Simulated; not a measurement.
Q: These are the eigenvalues of the occupied orbitals of an atom or ion with whole-number occupations (hartree). All-electron calculation, scalar-relativistic Kohn-Sham, exchange-only r2SCAN, spin-unpolarised, spherical densities, finite nucleus; meta-GGA in the generalised Kohn-Sham scheme; Fermi nuclear charge, rms radius of each element as measured or else 0.836 A^(1/3) + 0.57 fm. Program: a radial shooting solver on a logarithmic mesh with Libxc functionals.

orbital  eigenvalue
1s        -4153.354
2s        -774.6994
2p        -646.2650
3s        -195.3832
3p        -159.4856
3d        -127.6503
4s        -49.73279
4p        -37.95057
4d        -25.81643
4f        -12.90901
5s        -10.97190
5p         -7.36785
5d         -3.46649
6s         -1.69263
6p         -0.82750
7s         -0.13078
6d         -0.05373
5f         -0.03746

Which element is it, and in what charge state? The configuration may be excited.

A: Z = 91, protactinium, charge 0: Pa in [Rn] 5f2 6d1 7s2. The list shows which subshells hold electrons but not how many an open one holds; the 1s level, -4153.4 hartree, gives Z - s = 91.1 by -(Z - s)^2/2, which with screening and relativity narrows Z to a few neighbours, and the depths of the outer levels then fix element, charge and occupations together.

The run behind this needed 0.17 s of wall time on one thread (processor not recorded).
